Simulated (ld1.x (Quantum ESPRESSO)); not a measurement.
# Building the RRKJ potential for caesium (revPBE, scalar-relativistic).

| Property | Result |
| --- | --- |
| Element | caesium |
| Generator | ld1.x (Quantum ESPRESSO) 7.5 |
| Type | norm-conserving RRKJ (Kleinman–Bylander form) |
| Functional | revPBE |
| Relativity | scalar-relativistic |
| Frozen core | [Kr] 4d10 |
| Valence charge | 9 |
| Reference configuration | 5s2 5p6 5d0 6s1 6p0 |
| Partial waves | 5s (bound): rc 2.05 bohr; 5p (bound): rc 2.25 bohr; 5d (bound, empty): rc 4.20 bohr |
| Local potential | the d channel |
| Core correction | a·sin(br)/r model core, default radius (core density twice the valence density) |
| rho0 | 0.02 |

Occupied shells without a wave of their own: 6s. They enter only through the test configuration that unscreens the potential, and ld1.x also counts them in the model core charge.

All-electron outer shells of the reference configuration (revPBE, scalar-relativistic, ld1.x):

```csv
shell,level (eV),outermost node (bohr),outermost maximum (bohr)
4p,-160.85,0.36,0.67
4d,-74.26,0.33,0.72
5s,-26.73,0.82,1.54
5p,-13.53,0.89,1.79
6s,-2.03,2.11,4.92
6p,-0.74,2.61,6.72
5d,-0.36,1.06,3.46
```

(1) Does this generation succeed?

Answers

(1) No. ld1.x (Quantum ESPRESSO) 7.5 stopped with "run_pseudo: Errors in PS-KS equation": the pseudo-atom solver did not find the valence states with the expected number of nodes, which is the usual sign of a ghost state. Before that it printed "Warning: n=2, l=0 expected 1 nodes, found 2".

Timing: the calculation behind this lasted 0.34 s of wall time on one thread (processor not recorded).
